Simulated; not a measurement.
Reactions of `O=C([SiH3])S[SiH3]`.

Computed with an electronic-structure code on PBE0-D4/def2-TZVP structures; ΔE is electronic, products minus reactants. CCSD(T)/CBS is the MP2 limit (def2-TZVPP, def2-QZVPP) plus CCSD(T) − MP2 in def2-TZVPP, frozen cores. This one scheme is used for every species. For As, Mg, Sc, Se outer-core shells are correlated without core-valence functions, which leaves a few kJ/mol of doubt a bond. Scalar relativity is left out up to krypton. One conformer a species, not always the lowest.

(1) Order these by ΔE at CCSD(T)/CBS, lowest first. (An estimate is asked.)
A. `O=C([SiH3])S[SiH3]` + `[NH2][Sc]([OH])[OH]` → `[NH2][Sc]([OH])[O][SiH3]` + `O=CS[SiH3]`
B. `O=C([SiH3])S[SiH3]` + `[OH][Mg][N]([SiH3])[SiH3]` → `[SiH3][O][Mg][N]([SiH3])[SiH3]` + `O=CS[SiH3]`
C. `O=C([SiH3])S[SiH3]` + `[SiH3]C1=CN1` → `[SiH3]C1=CN1[SiH3]` + `O=CS[SiH3]`
D. `O=C([SiH3])S[SiH3]` + `OC(O)[SiH3]` → `OC([SiH3])O[SiH3]` + `O=C([SiH3])S`
E. `O=C([SiH3])S[SiH3]` + `[AsH3]` → `O=C([SiH3])[AsH2]` + `[SiH3]S`
F. `O=C([SiH3])S[SiH3]` + `N[SiH2][SeH]` → `N[SiH2][Se][SiH3]` + `O=C([SiH3])S`
G. `O=C([SiH3])S[SiH3]` + H–F → `F[SiH3]` + `O=C([SiH3])S`

Largest T1 diagnostic: 0.017, for `O=C([SiH3])S`.

Results:

(1) B (-134.8 kJ/mol), A (-124.2 kJ/mol), G (-63.3 kJ/mol), C (-35.5 kJ/mol), D (-21.4 kJ/mol), F (-5.8 kJ/mol), E (+31.3 kJ/mol).

Wall-clock times of runs on species here: PBE0-D4/def2-TZVP vibrational analysis (13 runs), 1.2 s to 2.6 min each. They ran on 2 to 4 threads of various AMD EPYC, Arm Neoverse and Intel Xeon processors (where recorded), plus one NVIDIA H100 GPU for 2 of the runs. Some shared hosts and GPUs; development build.
